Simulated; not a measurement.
Q: Neutral americium, [Rn] 5f7 7s2. Method: non-relativistic Kohn-Sham, exchange-only B88, spin-polarised, spherical densities, point nucleus; computed with a radial shooting solver on a logarithmic mesh with Libxc functionals. Every spin shell is full or empty, so the densities are truly spherical. Functionals are evaluated on that one density, not self-consistently. Rank these orbital-free kinetic functionals by their error against the exact value of the orbitals, and give that value: Thomas-Fermi, von Weizsacker, TF + vW, LC94, Perdew 92, Thakkar, Pearson, LKT.

A: Exact: 27696.1 hartree. From best to worst, with 100 (|E| - |E exact|)/|E exact| (equal figures are ties): LC94 +0.04, Perdew 92 -0.63, Pearson -0.77, Thakkar -0.81, Thomas-Fermi -4.35, LKT +14.93, TF + vW +29.05, von Weizsacker -66.59.

The calculation behind this needed 0.24 s of wall time on one thread (processor not recorded).
